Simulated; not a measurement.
`CCC(C)(C)O` + `[NH2][Zr]([Cl])([Cl])[Cl]` → `C[NH][Zr]([Cl])([Cl])[Cl]` + `CC(C)(C)O`  (substitution at a C–C bond)

Computed with an electronic-structure code on PBE0-D4/def2-TZVP structures; ΔE is electronic, products minus reactants. CCSD(T)/CBS adds triple-zeta CCSD(T) − MP2 to the extrapolated MP2 energy (def2 sets, frozen cores). DFT in def2-TZVPP. B3LYP here is the variant with VWN-RPA as its local correlation; programs differ in this. Elements past krypton have def2 core potentials. For Zr outer-core shells are correlated without core-valence functions, which leaves a few kJ/mol of doubt a bond. Each species was taken in one conformer, which may not be the lowest.

```json
{"level": "r2SCAN-D4", "ΔE (kJ/mol)": "25.9"}
{"level": "B3LYP-D4", "ΔE (kJ/mol)": "23.3"}
{"level": "ωB97M-V", "ΔE (kJ/mol)": "29.6"}
{"level": "CCSD/def2-TZVPP", "ΔE (kJ/mol)": "25.9"}
```

Problem. What does CCSD(T)/CBS give? (Estimate.)

Solution. The program gave: +27.7 kJ/mol. The listed levels differ from it by -1.8, -4.4, 1.9, -1.8 kJ/mol.

Largest T1 diagnostic among the species: 0.015.

CCSD(T)/CBS has its own doubt, a few kJ/mol and more with outer-core shells, so smaller differences from it don't rank the levels.

Wall times of runs on species here: PBE0-D4/def2-TZVP vibrational analysis (2 runs), 2.5 to 5.7 min each. They ran on 2 to 4 threads of Intel Xeon at 2.5 GHz (where recorded), plus one NVIDIA H100 GPU for one of the runs. Some shared hosts and GPUs; development build.
